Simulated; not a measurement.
Species: Nb I. Configuration: [Kr] 4d4 5s1. Calculated with a radial shooting solver on a logarithmic mesh with Libxc functionals: Dirac Kohn-Sham, PBEsol, spin-unpolarised, spherical densities, finite nucleus; open shells fill j = l - 1/2 first; Fermi nuclear charge, rms radius 4.324 fm.

X-ray form factor f0, the Fourier transform of the density (f0(0) = 41):

sin(theta)/lambda (1/angstrom)  f0 (electrons)
0.05                                    39.978
0.1                                     37.597
0.15                                    34.883
0.2                                     32.280
0.25                                    29.885
0.3                                     27.720
0.4                                     24.108
0.5                                     21.343
0.6                                     19.142
0.8                                     15.514
1                                       12.427
1.25                                     9.456
1.5                                      7.539
2                                        5.689

The calculation behind this needed 0.14 s of wall time on one thread (processor not recorded).
